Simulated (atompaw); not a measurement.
# LDA (PW92) PAW (atompaw) dataset for copper (Cu), scalar-relativistic all-electron reference.

The input file (atompaw 4.2.0.5):

```
Cu 29
LDA-PW scalarrelativistic loggrid 1500 logderivrange -7 5 301
4 4 3 0 0 0
4 0 1
4 1 0
0 0 0
c
c
c
v
c
v
v
v
2
2.30 2.10 1.70 2.00
y
0.15
n
n
y
0.05
n
custom rrkj gramschmidtortho sinc
3 0 troulliermartins
2.30
2.30
0.75
2.30
1.45
1.45
PWSCFOUT
UPFDX 0.0125d0 UPFXMIN -7.d0 UPFZMESH 29.d0
END
```

Command:

```bash
atompaw < Cu.input > Cu.log
```

Output (summary file):

```
Completed calculations for Cu (AE)

 Exchange-correlation type: LDA, Perdew-Wang correlation

 Radial integration grid is logarithmic
 r0 =   2.8831811E-04 h =   8.3612251E-03   n =      1500 rmax =   8.0000000E+01

 Scalar relativistic calculation

 AEatom converged in  37 iterations
   nz     =  29.00
   delta  =       5.538988961803E-17

 All Electron Orbital energies:
  n  l      occupancy      energy
  1  0      2.0000000E+00 -6.4923992E+02
  2  0      2.0000000E+00 -7.7937446E+01
  3  0      2.0000000E+00 -8.3899106E+00
  4  0      1.0000000E+00 -3.5708831E-01
  2  1      6.0000000E+00 -6.7356052E+01
  3  1      6.0000000E+00 -5.2942764E+00
  4  1      0.0000000E+00 -5.7479403E-02
  3  2      1.0000000E+01 -3.9134668E-01

 Total energy
   Total                    :    -3304.52699364493128

 ---
 Completed calculations for Cu (SC)

 Exchange-correlation type: LDA, Perdew-Wang correlation

 Radial integration grid is logarithmic
 r0 =   2.8831811E-04 h =   8.3612251E-03   n =      1500 rmax =   8.0000000E+01

 Scalar relativistic calculation

 SCatom converged in   3 iterations
   nz     =  29.00
   delta  =       5.459095207966E-17

 Valence Electron Orbital energies:
  n  l      occupancy      energy
   4  0      1.0000000E+00 -3.5708831E-01
   3  1      6.0000000E+00 -5.2942764E+00
   4  1      0.0000000E+00 -5.7479402E-02
   3  2      1.0000000E+01 -3.9134668E-01

 Total energy
   Total                    :    -3304.52699365370609
   Valence                  :     -392.77446424739583

 PAW parameters:
       lmax =            2
         rc =    2.3088416256513757
        irc =         1076
   rc_shape =    2.1059368596544217
    rc_vloc =    1.7086404162736382
    rc_core =    2.0028797864402481
   Vloc: Norm-conserving Troullier-Martins with l= 3;e=   0.0000E+00
   Projector type: RRKJ pseudization + Gram-Schmidt ortho.
   Sinc^2 compensation charge shape zeroed at   2.1059E+00

 Number of basis functions     6
 No.   n  nodes  l      Energy         Cp coeff         Occ
  1    4    3    0   -0.3570883E+00  0.1000000E+01  0.1000000E+01
  2  999    4    0    0.1500000E+00  0.1340801E-02  0.0000000E+00
  3    3    1    1   -0.5294276E+01  0.1000000E+01  0.6000000E+01
  4    4    2    1   -0.5747940E-01  0.8551276E+00  0.0000000E+00
  5    3    0    2   -0.3913467E+00  0.1000000E+01  0.1000000E+02
  6  999    1    2    0.5000000E-01  0.2963859E-02  0.0000000E+00

 Eigenvalues of overlap operator (in the basis of projectors):
    1        8.11753283E-02
    2        4.64871110E-01
    3        6.94152874E-01
    4        1.93232318E+00
    5        1.52680610E+01
    6        4.14783154E+02

 Orbital leakage outside PAW augmentation regions
   orb  is_core?  %out_of_sphere
   1 0    T           0.00
   2 0    T          -0.00
   3 0    T           0.01
   4 0    F          64.44
   2 1    T           0.00
   3 1    F           0.07
   4 1    F          90.46
   3 2    F           5.60

 Summary of PAW energies
   Total valence energy     :   -392.77446625844721
   Smooth energy            :     23.09833889265107
   One center               :   -415.87280515109831
   Smooth kinetic           :    109.69097906247541
   Vloc energy              :    -69.35362580084774
   Smooth exch-corr         :    -19.41344988042300
   One-center xc            :   -110.38993906584585
```

The run took about 6.4 s on one core of a shared server CPU.
